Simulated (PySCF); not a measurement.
PySCF job for Si(F)2(OH)(SiH3) (F₂H₄OSi₂), SMILES O[Si](F)(F)[SiH3], PBE/def2-TZVP. Coordinates come from a B3LYP-D3(BJ)/def2-SVP optimisation. This is a generated structure with no PubChem entry under its InChIKey; it may be hypothetical. Other conformers were not sampled.

```python
import numpy as np
from pyscf import gto, scf, dft, lo
from pyscf.data import radii
from pyscf.prop.polarizability import rks as pol

mol = gto.M(
    atom='''
    O    -1.54112466   -0.99002792    0.00000001
    Si    0.00006897   -0.42158452   -0.00000000
    F     0.80587023   -1.00523293    1.28163501
    F     0.80587022   -1.00523293   -1.28163502
    Si   -0.02745310    1.90527209    0.00000000
    H    -1.69932765   -1.94296516    0.00000000
    H    -0.73409922    2.38777384   -1.21936274
    H     1.37423710    2.41020767   -0.00000001
    H    -0.73409920    2.38777384    1.21936276
    ''',
    basis='def2-TZVP',
    charge=0,
    spin=0,
    symmetry=True,
    max_memory=1600,
    verbose=4,
)
mf = dft.RKS(mol, xc='pbe').density_fit(auxbasis='def2-universal-jkfit')
mf.grids.level = 3
mf.conv_tol = 1e-10
mf.max_cycle = 100
mf.kernel()
mf.analyze()

# [left out here: the lines that compute and print the populations, bond orders, multipoles, ESP charges and polarizability]
```

Output:

```
PySCF version 2.14.0

[INPUT] verbose = 4
[INPUT] num. atoms = 9
[INPUT] num. electrons = 58
[INPUT] charge = 0
[INPUT] spin (= nelec alpha-beta = 2S) = 0
[INPUT] symmetry True subgroup None
[INPUT] Mole.unit = angstrom
[INPUT] Symbol           X                Y                Z      unit          X                Y                Z       unit  Magmom
[INPUT]  1 O     -1.541124660000  -0.990027920000   0.000000010000 AA   -2.912303531213  -1.870881624473   0.000000018897 Bohr   0.0
[INPUT]  2 Si     0.000068970000  -0.421584520000   0.000000000000 AA    0.000130334411  -0.796679281156   0.000000000000 Bohr   0.0
[INPUT]  3 F      0.805870230000  -1.005232930000   1.281635010000 AA    1.522874026640  -1.899614929094   2.421939160554 Bohr   0.0
[INPUT]  4 F      0.805870220000  -1.005232930000  -1.281635020000 AA    1.522874007743  -1.899614929094  -2.421939179451 Bohr   0.0
[INPUT]  5 Si    -0.027453100000   1.905272090000   0.000000000000 AA   -0.051878840270   3.600442442878   0.000000000000 Bohr   0.0
[INPUT]  6 H     -1.699327650000  -1.942965160000   0.000000000000 AA   -3.211263854401  -3.671672021972   0.000000000000 Bohr   0.0
[INPUT]  7 H     -0.734099220000   2.387773840000  -1.219362740000 AA   -1.387246474057   4.512238605001  -2.304261625099 Bohr   0.0
[INPUT]  8 H      1.374237100000   2.410207670000  -0.000000010000 AA    2.596931749217   4.554632399626  -0.000000018897 Bohr   0.0
[INPUT]  9 H     -0.734099200000   2.387773840000   1.219362760000 AA   -1.387246436262   4.512238605001   2.304261662894 Bohr   0.0

nuclear repulsion = 312.831598842498
point group symmetry = Cs
symmetry origin: [-6.51629647e-10  2.28070386e-09  2.29701315e-17]
symmetry axis x: [ 1.00000000e+00  4.60420356e-10 -2.10506427e-08]
symmetry axis y: [ 4.60420346e-10 -1.00000000e+00 -5.15180762e-10]
symmetry axis z: [-2.10506427e-08  5.15180834e-10 -1.00000000e+00]
num. orbitals of irrep A' = 118
num. orbitals of irrep A" = 73
number of shells = 75
number of NR pGTOs = 296
[...]
MO #140 (A' #89), energy= 3.52884873766761 occ= 0
MO #141 (A" #52), energy= 3.61065644226894 occ= 0
MO #142 (A' #90), energy= 3.69293432993962 occ= 0
MO #143 (A' #91), energy= 3.91020624627885 occ= 0
MO #144 (A" #53), energy= 3.93217468561392 occ= 0
MO #145 (A" #54), energy= 5.00250764064574 occ= 0
MO #146 (A' #92), energy= 5.00731005550453 occ= 0
MO #147 (A" #55), energy= 5.06622090362359 occ= 0
MO #148 (A' #93), energy= 5.07492624957699 occ= 0
MO #149 (A" #56), energy= 5.27408591710837 occ= 0
MO #150 (A' #94), energy= 5.30293056620455 occ= 0
MO #151 (A' #95), energy= 5.99995611770463 occ= 0
MO #152 (A" #57), energy= 6.02136474180051 occ= 0
MO #153 (A' #96), energy= 6.03949351587584 occ= 0
MO #154 (A" #58), energy= 6.09760001949823 occ= 0
MO #155 (A' #97), energy= 6.09989678401828 occ= 0
MO #156 (A' #98), energy= 6.1940321608566 occ= 0
MO #157 (A" #59), energy= 6.23966404072051 occ= 0
MO #158 (A' #99), energy= 6.32081934149953 occ= 0
MO #159 (A' #100), energy= 6.37083224961304 occ= 0
MO #160 (A" #60), energy= 6.41280666445524 occ= 0
MO #161 (A' #101), energy= 6.64211894212308 occ= 0
MO #162 (A" #61), energy= 6.70718883956852 occ= 0
MO #163 (A" #62), energy= 6.71602316898121 occ= 0
MO #164 (A" #63), energy= 6.7215752974763 occ= 0
MO #165 (A' #102), energy= 6.72272144360946 occ= 0
MO #166 (A' #103), energy= 6.7253776780734 occ= 0
MO #167 (A" #64), energy= 6.73871633977755 occ= 0
MO #168 (A' #104), energy= 6.73874090591543 occ= 0
MO #169 (A' #105), energy= 6.7559515881011 occ= 0
MO #170 (A" #65), energy= 6.77383805321836 occ= 0
MO #171 (A" #66), energy= 6.78449794978329 occ= 0
MO #172 (A' #106), energy= 6.79614855777784 occ= 0
MO #173 (A' #107), energy= 6.8346312650693 occ= 0
MO #174 (A' #108), energy= 6.89681659763409 occ= 0
MO #175 (A' #109), energy= 7.07380745638743 occ= 0
MO #176 (A" #67), energy= 7.10821025612464 occ= 0
MO #177 (A" #68), energy= 8.12698976175972 occ= 0
MO #178 (A" #69), energy= 8.14353174318935 occ= 0
MO #179 (A' #110), energy= 8.16376080698378 occ= 0
MO #180 (A' #111), energy= 8.20425699350572 occ= 0
MO #181 (A" #70), energy= 8.3975729721052 occ= 0
MO #182 (A' #112), energy= 8.40360199285643 occ= 0
MO #183 (A" #71), energy= 8.43715857976182 occ= 0
MO #184 (A' #113), energy= 8.49529230303467 occ= 0
MO #185 (A' #114), energy= 8.52653261968733 occ= 0
MO #186 (A" #72), energy= 8.66663725824526 occ= 0
MO #187 (A' #115), energy= 10.4663470745527 occ= 0
MO #188 (A' #116), energy= 11.3105220894368 occ= 0
MO #189 (A' #117), energy= 43.058299178201 occ= 0
MO #190 (A' #118), energy= 56.4105019185296 occ= 0
MO #191 (A" #73), energy= 56.4554260092627 occ= 0
 ** Mulliken pop on meta-lowdin orthogonal AOs  **
 ** Mulliken pop  **
pop of  0 O 1s            1.99993
pop of  0 O 2s            1.63353
pop of  0 O 3s            0.00300
pop of  0 O 4s            0.00117
pop of  0 O 5s            0.00013
pop of  0 O 2px           1.70523
pop of  0 O 2py           1.48613
pop of  0 O 2pz           1.85848
pop of  0 O 3px           0.00403
pop of  0 O 3py           0.00414
pop of  0 O 3pz           0.00400
pop of  0 O 4px           0.00153
pop of  0 O 4py           0.00045
pop of  0 O 4pz           0.00026
pop of  0 O 3dxy          0.00213
pop of  0 O 3dyz          0.00036
pop of  0 O 3dz^2         0.00284
pop of  0 O 3dxz          0.00211
pop of  0 O 3dx2-y2       0.00465
pop of  0 O 4dxy          0.00036
pop of  0 O 4dyz          0.00001
pop of  0 O 4dz^2         0.00038
pop of  0 O 4dxz          0.00034
pop of  0 O 4dx2-y2       0.00038
pop of  0 O 4f-3          0.00039
pop of  0 O 4f-2          0.00007
pop of  0 O 4f-1          0.00030
pop of  0 O 4f+0          0.00018
pop of  0 O 4f+1          0.00018
pop of  0 O 4f+2          0.00001
pop of  0 O 4f+3          0.00021
pop of  1 Si 1s           1.99998
pop of  1 Si 2s           1.99958
pop of  1 Si 3s           0.88652
pop of  1 Si 4s           0.00911
pop of  1 Si 5s           0.00064
pop of  1 Si 2px          1.99980
pop of  1 Si 2py          1.99981
pop of  1 Si 2pz          1.99980
pop of  1 Si 3px          0.45732
pop of  1 Si 3py          0.72320
pop of  1 Si 3pz          0.44820
pop of  1 Si 4px          0.01226
pop of  1 Si 4py          0.01482
pop of  1 Si 4pz          0.01364
pop of  1 Si 5px          0.00282
pop of  1 Si 5py          0.00069
pop of  1 Si 5pz          0.00229
pop of  1 Si 6px          0.00029
pop of  1 Si 6py          0.00009
pop of  1 Si 6pz          0.00022
pop of  1 Si 3dxy         0.00891
pop of  1 Si 3dyz         0.01059
pop of  1 Si 3dz^2        0.01690
pop of  1 Si 3dxz         0.01547
pop of  1 Si 3dx2-y2      0.02060
pop of  1 Si 4dxy         0.00349
pop of  1 Si 4dyz         0.00343
pop of  1 Si 4dz^2        0.00396
pop of  1 Si 4dxz         0.00536
pop of  1 Si 4dx2-y2      0.00353
pop of  1 Si 4f-3         0.00078
pop of  1 Si 4f-2         0.00035
pop of  1 Si 4f-1         0.00057
pop of  1 Si 4f+0         0.00184
pop of  1 Si 4f+1         0.00086
pop of  1 Si 4f+2         0.00135
pop of  1 Si 4f+3         0.00093
pop of  2 F 1s            1.99995
pop of  2 F 2s            1.85024
pop of  2 F 3s            0.00272
pop of  2 F 4s            0.00050
pop of  2 F 5s            0.00008
pop of  2 F 2px           1.88123
pop of  2 F 2py           1.89618
pop of  2 F 2pz           1.83047
pop of  2 F 3px           0.00127
pop of  2 F 3py           0.00302
pop of  2 F 3pz           0.00084
pop of  2 F 4px           0.00043
pop of  2 F 4py           0.00021
pop of  2 F 4pz           0.00083
pop of  2 F 3dxy          0.00093
pop of  2 F 3dyz          0.00191
pop of  2 F 3dz^2         0.00218
pop of  2 F 3dxz          0.00257
pop of  2 F 3dx2-y2       0.00075
pop of  2 F 4dxy          0.00017
pop of  2 F 4dyz          0.00036
pop of  2 F 4dz^2         0.00038
pop of  2 F 4dxz          0.00048
pop of  2 F 4dx2-y2       0.00014
pop of  2 F 4f-3          0.00001
pop of  2 F 4f-2          0.00006
pop of  2 F 4f-1          0.00005
pop of  2 F 4f+0          0.00004
pop of  2 F 4f+1          0.00008
pop of  2 F 4f+2          0.00004
pop of  2 F 4f+3          0.00001
pop of  3 F 1s            1.99995
pop of  3 F 2s            1.85024
pop of  3 F 3s            0.00272
pop of  3 F 4s            0.00050
pop of  3 F 5s            0.00008
pop of  3 F 2px           1.88123
pop of  3 F 2py           1.89618
pop of  3 F 2pz           1.83047
pop of  3 F 3px           0.00127
pop of  3 F 3py           0.00302
pop of  3 F 3pz           0.00084
pop of  3 F 4px           0.00043
pop of  3 F 4py           0.00021
pop of  3 F 4pz           0.00083
pop of  3 F 3dxy          0.00093
pop of  3 F 3dyz          0.00191
pop of  3 F 3dz^2         0.00218
pop of  3 F 3dxz          0.00257
pop of  3 F 3dx2-y2       0.00075
pop of  3 F 4dxy          0.00017
pop of  3 F 4dyz          0.00036
pop of  3 F 4dz^2         0.00038
pop of  3 F 4dxz          0.00048
pop of  3 F 4dx2-y2       0.00014
pop of  3 F 4f-3          0.00001
pop of  3 F 4f-2          0.00006
pop of  3 F 4f-1          0.00005
pop of  3 F 4f+0          0.00004
pop of  3 F 4f+1          0.00008
pop of  3 F 4f+2          0.00004
pop of  3 F 4f+3          0.00001
pop of  4 Si 1s           1.99998
pop of  4 Si 2s           1.99955
pop of  4 Si 3s           1.13968
pop of  4 Si 4s           0.00348
pop of  4 Si 5s           0.00029
pop of  4 Si 2px          1.99978
pop of  4 Si 2py          1.99978
pop of  4 Si 2pz          1.99978
pop of  4 Si 3px          0.87407
pop of  4 Si 3py          0.91783
pop of  4 Si 3pz          0.87652
pop of  4 Si 4px          0.00939
pop of  4 Si 4py          0.00862
pop of  4 Si 4pz          0.00919
pop of  4 Si 5px          0.00027
pop of  4 Si 5py          0.00042
pop of  4 Si 5pz          0.00030
pop of  4 Si 6px          0.00007
pop of  4 Si 6py          0.00003
pop of  4 Si 6pz          0.00006
pop of  4 Si 3dxy         0.00141
pop of  4 Si 3dyz         0.00163
pop of  4 Si 3dz^2        0.00722
pop of  4 Si 3dxz         0.00566
pop of  4 Si 3dx2-y2      0.01035
pop of  4 Si 4dxy         0.00153
pop of  4 Si 4dyz         0.00141
pop of  4 Si 4dz^2        0.00102
pop of  4 Si 4dxz         0.00115
pop of  4 Si 4dx2-y2      0.00082
pop of  4 Si 4f-3         0.00132
pop of  4 Si 4f-2         0.00018
pop of  4 Si 4f-1         0.00083
pop of  4 Si 4f+0         0.00012
pop of  4 Si 4f+1         0.00088
pop of  4 Si 4f+2         0.00019
pop of  4 Si 4f+3         0.00030
pop of  5 H 1s            0.62631
pop of  5 H 2s            0.00702
pop of  5 H 3s            0.00635
pop of  5 H 2px           0.00123
pop of  5 H 2py           0.00075
pop of  5 H 2pz           0.00147
pop of  6 H 1s            1.03866
pop of  6 H 2s            0.00356
pop of  6 H 3s            0.00047
pop of  6 H 2px           0.00072
pop of  6 H 2py           0.00036
pop of  6 H 2pz           0.00211
pop of  7 H 1s            1.03963
pop of  7 H 2s            0.00353
pop of  7 H 3s            0.00045
pop of  7 H 2px           0.00278
pop of  7 H 2py           0.00040
pop of  7 H 2pz           0.00001
pop of  8 H 1s            1.03866
pop of  8 H 2s            0.00356
pop of  8 H 3s            0.00047
pop of  8 H 2px           0.00072
pop of  8 H 2py           0.00036
pop of  8 H 2pz           0.00211
 [note: PySCF takes these on meta-Lowdin orbitals]
 ** Mulliken atomic charges  **
charge of    0O =     -0.71690
charge of    1Si =      1.32999
charge of    2F =     -0.47814
charge of    3F =     -0.47814
charge of    4Si =      0.12490
charge of    5H =      0.35687
charge of    6H =     -0.04589
charge of    7H =     -0.04680
charge of    8H =     -0.04589
Dipole moment(X, Y, Z, Debye): -1.04699,  0.10864, -0.00000
Mulliken charges [-4.670e-01  7.338e-01 -2.753e-01 -2.753e-01 -3.790e-02  3.208e-01
 -1.000e-04  1.100e-03 -1.000e-04] spin [0. 0. 0. 0. 0. 0. 0. 0. 0.]
lowdin charges [-0.0769 -0.2358  0.0232  0.0232  0.1339  0.1835 -0.0169 -0.0172 -0.0169] spin [0. 0. 0. 0. 0. 0. 0. 0. 0.]
meta_lowdin charges [-0.7169  1.33   -0.4781 -0.4781  0.1249  0.3569 -0.0459 -0.0468 -0.0459] spin [0. 0. 0. 0. 0. 0. 0. 0. 0.]
IAO charges [-0.765   1.4418 -0.5139 -0.5139  0.2012  0.3735 -0.0742 -0.0752 -0.0742] spin [0. 0. 0. 0. 0. 0. 0. 0. 0.]
bond order O1-Si2: Mayer 1.280, Wiberg (Lowdin) 1.741
bond order Si2-F3: Mayer 1.138, Wiberg (Lowdin) 1.715
bond order Si2-F4: Mayer 1.138, Wiberg (Lowdin) 1.715
bond order Si2-Si5: Mayer 0.928, Wiberg (Lowdin) 1.082
bond order O1-H6: Mayer 0.869, Wiberg (Lowdin) 1.006
bond order Si2-H6: Mayer 0.036, Wiberg (Lowdin) 0.110
bond order Si5-H7: Mayer 0.935, Wiberg (Lowdin) 0.954
bond order Si5-H8: Mayer 0.939, Wiberg (Lowdin) 0.955
bond order Si5-H9: Mayer 0.935, Wiberg (Lowdin) 0.954
dipole / D [-1.047   0.1086 -0.    ] traceless quadrupole (Buckingham) / D A [[-2.3324  6.2619  0.    ]
 [ 6.2619  7.065   0.    ]
 [ 0.      0.     -4.7325]]
ESP charges [-6.501e-01  7.524e-01 -2.787e-01 -2.787e-01  1.780e-02  4.466e-01
  5.000e-04 -1.040e-02  5.000e-04]
Isotropic polarizability 56.9078148527
Polarizability anisotropy 14.3943279148
 [note: in bohr^3; PySCF takes this from the diagonal elements only, leaving out xy = 1.86, so the full anisotropy is slightly larger]
```

The calculation finished and met its thresholds.

Cost: around 80 core-seconds (rough).
